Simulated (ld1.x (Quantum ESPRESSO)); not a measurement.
**PBE PAW dataset for Cr, scalar-relativistic all-electron reference.**

* Element: chromium (Cr)
* Generator: ld1.x (Quantum ESPRESSO) 7.5
* Type: PAW
* Functional: PBE
* Relativity: scalar-relativistic
* Frozen core: [Ar]
* Valence charge: 6
* Reference configuration: 3d5 4s0.75 4p0 (charge +0.25)
* Partial waves: 4s (bound): rcut 2.10, rcutus 2.90 bohr; 4s channel at 2.25 Ry: rcut 2.10, rcutus 2.90 bohr; 4p (bound, empty): rcut 2.45, rcutus 3.30 bohr; 4p channel at 1.45 Ry: rcut 2.45, rcutus 3.30 bohr; 3d (bound): rcut 1.35, rcutus 1.55 bohr; 3d channel at 1.6 Ry: rcut 1.35, rcutus 1.55 bohr
* Local potential: all-electron potential smoothed inside 2.35 bohr (lloc = -2)
* Core correction: a·sin(br)/r model core inside 1.25 bohr
* Augmentation charge: PSQ, inside the norm-conserving radii

Question: Estimate the cutoffs (Ry, on a coarse ladder) from which the occupation-weighted sum of valence levels, in a spherical-Bessel basis at the reference potential, stays within 10 and 1 mRy of its value at 400 Ry.

Answer: 40 Ry and 70 Ry.

Question: What does a ghost test show?

Answer: No extra level below or beside the all-electron valence levels (s, p, d, f tested).

Question: Is the overlap operator S = 1 + Σ q|β⟩⟨β| positive definite (Bessel basis up to 400 Ry)?

Answer: Yes: its lowest eigenvalue is 0.65 (p channel).

Question: Which valence shell sets the plane-wave cutoff?

Answer: 3d: its level needs 45 Ry to come within 1 mRy, against 6 Ry for 4s.

Question: Tests: 3d5 4s1 4p0; 3d5 4s0 4p0; 3d4 4s0 4p0; 3d4 4s1 4p0; 3d3 4s0 4p0; 3d2 4s0 4p0; 3d5.5 4s0.5 4p0. Which has the largest error in its energy relative to the reference configuration, and how large is it?

Answer: 3d2 4s0 4p0, with -3371 meV (all-electron minus pseudo) on +100.89 eV.

Timing: the run behind this needed 1.8 s (wall time) on one thread (processor not recorded).
